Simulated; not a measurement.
Total energies of Cu(AsMe3)H (C₃H₁₀AsCu) from the program at PBE-D4/def2-TZVP, gas phase (1 Eh = 27.2114 eV = 2625.5 kJ/mol). The reference geometry is relaxed at PBE-D4/def2-SVP.

```tsv
state	geometry	energy (Eh)
charge 0 singlet	reference	-3996.05314
charge 1 doublet	reference	-3995.76095
free Cu atom (doublet)	–	-1640.24447
free As atom (quartet)	–	-2235.47024
free C atom (triplet)	–	-37.79597
free H atom (doublet)	–	-0.49962
```

(1) Work out the vertical ionisation energy to the doublet.

(2) What is the binding energy per atom against free atoms?

(1) E(charge 1 doublet) − E(charge 0 singlet) = -3995.76095 − (-3996.05314) = 0.29219 Eh = 7.95 eV. For comparison, −ε of the highest occupied level is 4.70 eV at this level, 3.25 eV less.

(2) Atoms: 1 × (-1640.24447) + 1 × (-2235.47024) + 3 × (-37.79597) + 10 × (-0.49962) = -3994.09882 Eh. Binding: -3994.09882 − (-3996.05314) = 1.95432 Eh = 53.18 eV, or 3.55 eV for each of 15 atoms (no zero-point energy, no counterpoise term).

Time and hardware: of two timed runs behind this (PBE-D4/def2-TZVP single point; inputs of 15 atoms), the shorter took 3 s of wall time and the longer 4.5 s, on 4 threads of Intel Xeon at 2.6 GHz. The hosts were shared, and the program was a development build.
